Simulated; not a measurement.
Values are calculated unless marked as measured or tabulated.
Spin polarisation of the 5f3 shell in the uranium ion U+. Start: [Rn] 5f(up 1.5, down 1.5) 7s2; electrons of 5f are moved from spin down to spin up, other shells keep equal spins. Level of theory: scalar-relativistic Kohn-Sham, r2SCAN, spin-polarised, spherical densities, finite nucleus; meta-GGA in the generalised Kohn-Sham scheme; Fermi nuclear charge, rms radius of each element as measured or else 0.836 A^(1/3) + 0.57 fm (a radial shooting solver on a logarithmic mesh with Libxc functionals).

| moment (Bohr magnetons) | E - E(0) (eV) | e(5f up) (eV) | e(5f down) (eV) | 7s down minus up (eV) | 6p down minus up (eV) | 6s down minus up (eV) |
|---|---|---|---|---|---|---|
| 0 | 0.000 | -10.437 | -10.437 | 0.000 | 0.000 | 0.000 |
| 0.75 | -0.103 | -10.700 | -10.150 | 0.087 | 0.362 | 0.496 |
| 1.5 | -0.413 | -10.940 | -9.839 | 0.176 | 0.726 | 0.993 |
| 2.25 | -0.930 | -11.158 | -9.502 | 0.267 | 1.093 | 1.491 |
| 3 | -1.656 | -11.352 | -9.138 | 0.360 | 1.466 | 1.992 |

At moment 3 the spin-polarisation energy is -1.656 eV and the 5f exchange splitting 2.214 eV, that is 0.738 eV per Bohr magneton; E = -I m^2/4 would give I = 0.736 eV.

Run times: 5 timed runs behind this took 0.4 to 0.43 s of wall time each (median 0.41 s), on one thread (processor not recorded).
